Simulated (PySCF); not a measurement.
Compound: C₅H₁₂FOPSi.
Structure used (PBE0-D3(BJ)/def2-SVP), in Å, numbered top down from 1:
```
atom  x, y, z in Å
C1     3.1059   -0.0956    0.0820
P2     1.4459    0.1512   -0.6053
O3     1.3804    0.2156   -2.1026
C4     0.7891    1.6638    0.1923
C5    -0.6392    1.9429   -0.2985
Si6   -1.8032    0.5525    0.1772
F7    -3.2551    0.7684   -0.5317
C8    -1.0366   -1.0588   -0.3986
C9     0.4131   -1.1924    0.0909
H10    3.5046   -1.0476   -0.2969
H11    3.0999   -0.1108    1.1817
H12    3.7574    0.7156   -0.2736
H13    0.8392    1.5515    1.2897
H14    1.4709    2.4870   -0.0781
H15   -0.6271    2.0082   -1.4000
H16   -1.0044    2.9106    0.0811
H17   -2.0374    0.5338    1.6536
H18   -1.0380   -1.0552   -1.5021
H19   -1.6419   -1.9210   -0.0757
H20    0.8602   -2.1434   -0.2444
H21    0.4842   -1.1740    1.1925
```

NICS is the negative of the GIAO shielding at a point without a nucleus: at the ring centre (0) and 1 Å above and below it (1); zz is the component along the ring normal. Level: GIAO PBE/pcSseg-1 (PySCF, non-relativistic, gas phase) on the PBE0-D3(BJ)/def2-SVP geometry, one conformer.

Ring bond lengths (Å): P2–C4 1.832, C4–C5 1.536, C5–Si6 1.875, Si6–C8 1.875, C8–C9 1.536, C9–P2 1.832.

**Question.** What do the NICS probes read (ppm)?

**Answer.** 
```
              ring                                                    type  NICS(0)  NICS(1), two faces  NICS(1)zz, two faces  rms pucker (Å)  centre to ring atoms, mean (Å)
P2–C4–C5–Si6–C8–C9  6-membered ring with P and Si; formal bonds all single     -1.7         -2.5 / -1.4             3.3 / 6.1            0.29                            1.67
```

**Question.** What can be read from them?

**Answer.** 
- P2–C4–C5–Si6–C8–C9: mean NICS(1)zz 4.7 ppm, deshielded. P2, C4, C5, Si6, C8, C9 have four or more neighbours; no verdict on aromaticity is drawn.

**Question.** What is the mean of the two in-plane components of NICS at the first NICS(1) probe listed for ring P2–C4–C5–Si6–C8–C9, 1 Å off the ring?

**Answer.** The isotropic value is a third of the trace: (3 × -2.5 − (3.3))/2 = -5.4 ppm.

**Question.** Give the inner angles of the rings.

**Answer.** 
- P2–C4–C5–Si6–C8–C9: P2 103.8°, C4 110.1°, C5 111.2°, Si6 107.8°, C8 111.3°, C9 110.3°; sum 654.5° against 720° for a flat convex ring.

**Question.** How shielded are the nuclei of the rings and their hydrogens (means over atoms taken as equivalent)?

**Answer.** 
```json
{"atoms": "P2", "environment": "phosphoryl phosphorus", "σ isotropic (ppm)": "290.7", "principal values of the symmetric part, first atom (ppm)": "201.9, 207.2, 463.1"}
{"atoms": "C4 (×2)", "environment": "sp3 carbon bound to phosphorus", "σ isotropic (ppm)": "151.2", "principal values of the symmetric part, first atom (ppm)": "140.3, 140.6, 172.7"}
{"atoms": "C5 (×2)", "environment": "sp3 carbon bound to silicon", "σ isotropic (ppm)": "170.7", "principal values of the symmetric part, first atom (ppm)": "160.9, 171.6, 179.7"}
{"atoms": "Si6", "environment": "fluorine-bound silicon", "σ isotropic (ppm)": "312.9", "principal values of the symmetric part, first atom (ppm)": "263.5, 308.4, 366.8"}
{"atoms": "H13 (×2)", "environment": "methylene hydrogen", "σ isotropic (ppm)": "29.99", "principal values of the symmetric part, first atom (ppm)": "26.9, 29.2, 33.9"}
{"atoms": "H14 (×2)", "environment": "methylene hydrogen", "σ isotropic (ppm)": "29.41", "principal values of the symmetric part, first atom (ppm)": "24.3, 28.7, 35.3"}
{"atoms": "H15 (×2)", "environment": "methylene hydrogen", "σ isotropic (ppm)": "29.39", "principal values of the symmetric part, first atom (ppm)": "25.7, 28.8, 33.7"}
{"atoms": "H16 (×2)", "environment": "methylene hydrogen", "σ isotropic (ppm)": "30.12", "principal values of the symmetric part, first atom (ppm)": "24.8, 27.9, 37.6"}
{"atoms": "H17", "environment": "Si–H hydrogen", "σ isotropic (ppm)": "25.98", "principal values of the symmetric part, first atom (ppm)": "22.9, 24.6, 30.5"}
```

**Question.** How do the values depend on the level or the medium?

**Answer.** 
```
                                 level  NICS(0), P2–C4–C5–Si6–C8–C9  mean NICS(1)zz, P2–C4–C5–Si6–C8–C9
                     PBE/pcSseg-1, gas                         -1.7                                 4.7
                    PBE0/pcSseg-1, gas                         -1.9                                 4.6
   PBE0/pcSseg-1, IEF-PCM acetonitrile                         -1.8                                 4.6
PBE0/pcSseg-1, IEF-PCM dichloromethane                         -1.8                                 4.6
```

The geometry is the same throughout; the continuum's cavity takes Bondi-type radii × 1.2.

Wall time of the runs with 21 atoms in the input: PBE0/pcSseg-1 NMR shielding (3 runs), 49 to 58 s each; PBE/pcSseg-1 NMR shielding, 60 s. They ran on one thread of Arm Neoverse V2. The times give a sense of scale, and aren't a controlled comparison. The hosts were shared with other jobs.
